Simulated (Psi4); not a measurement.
Psi4 was given this input:
```
memory 2 GB

molecule mol {
0 1
N    -0.000000   -0.000000   -0.549110
N     0.000000    0.000000    0.549110
}

set {
  basis def2-svp
  reference rks
}

energy('pbe0')
print_variables()
```

What does this run give for the number of basis functions, dipole moment, nuclear repulsion energy?


The number of basis functions is 28 and the dipole moment comes out as 0.00 D. The nuclear repulsion energy comes out as 23.6106 Eh.
